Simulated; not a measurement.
Es30+, 69 electrons, occupied as [Xe] 4f14 5d1. All-electron calculation, Dirac Kohn-Sham, exchange-only PBE, spin-unpolarised, spherical densities, finite nucleus; open shells fill j = l - 1/2 first; Fermi nuclear charge, rms radius 5.85 fm (estimated from 0.836 A^(1/3) + 0.57 fm). Program: a radial shooting solver on a logarithmic mesh with Libxc functionals.

Spin-orbit splittings of the eigenvalues, e(l+1/2) - e(l-1/2), with zeta = 2 splitting/(2l+1) and mean radii in bohr:

2p: occ. 6; splitting (eV) 5550; zeta (eV) 3700; <r> j=l-1/2 0.04024; <r> j=l+1/2 0.05147
3p: occ. 6; splitting (eV) 1306; zeta (eV) 870.9; <r> j=l-1/2 0.1227; <r> j=l+1/2 0.1428
3d: occ. 10; splitting (eV) 253.4; zeta (eV) 101.3; <r> j=l-1/2 0.1225; <r> j=l+1/2 0.1283
4p: occ. 6; splitting (eV) 358.3; zeta (eV) 238.9; <r> j=l-1/2 0.2790; <r> j=l+1/2 0.3164
4d: occ. 10; splitting (eV) 64.70; zeta (eV) 25.88; <r> j=l-1/2 0.3093; <r> j=l+1/2 0.3199
4f: occ. 14; splitting (eV) 18.24; zeta (eV) 5.210; <r> j=l-1/2 0.3005; <r> j=l+1/2 0.3054
5p: occ. 6; splitting (eV) 110.0; zeta (eV) 73.34; <r> j=l-1/2 0.5585; <r> j=l+1/2 0.6168
5d: occ. 1; splitting (eV) 19.55; zeta (eV) 7.818; <r> j=l-1/2 0.6407; <r> j=l+1/2 0.6561
6p: occ. 0; splitting (eV) 47.31; zeta (eV) 31.54; <r> j=l-1/2 0.9525; <r> j=l+1/2 1.027

Timing: the calculation behind this took 0.16 s (wall time) on one thread (processor not recorded).
